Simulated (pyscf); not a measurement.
O=C⁻–OH (SMILES O=[C-]O) → O=CH–O⁻ (SMILES O=C[O-]), a hydrogen shift (singlet surface; H–O broken, C–H formed). Structures and frequencies: ωB97X-D3(BJ)/def2-SVPD in PySCF. Correlated levels are frozen-core, on RHF or UHF. ΔMP2 is the change of the MP2 total energy from the triple- to the quadruple-zeta basis. Energies in kcal/mol from the reactant's lowest minimum found.

Small-basis levels: PySCF, no dispersion term, spherical d functions. 

Question: In single points B3LYP/6-31G* puts the saddle at 32.3 kcal/mol and the reaction energy at -46.2 kcal/mol. Should these be trusted to within a few kcal/mol? Compare with CCSD(T)/def2-TZVPPD + ΔMP2(QZVPPD).

Answer: CCSD(T)/def2-TZVPPD + ΔMP2(QZVPPD) gives ΔE‡ = 32.5 kcal/mol and ΔE = -34.7 kcal/mol. B3LYP/6-31G* lies 0.2 kcal/mol under it in the barrier and 11.5 kcal/mol under it in the reaction energy, so on this step it does not hold to within 3.0 kcal/mol. CCSD(T)/def2-TZVPPD + ΔMP2(QZVPPD) has limits of its own. On the reactant side the descent ends in a point that may be a rotor saddle (no frequency run), 1.5 kcal/mol over the lowest minimum found and 31.0 kcal/mol under the saddle at ωB97X-D3(BJ)/def2-TZVPD. This is the saddle that the search found; another between the same sides may lie lower. The CCSD(T) − MP2 part came from the unnamed code, without density fitting, on the same reference.
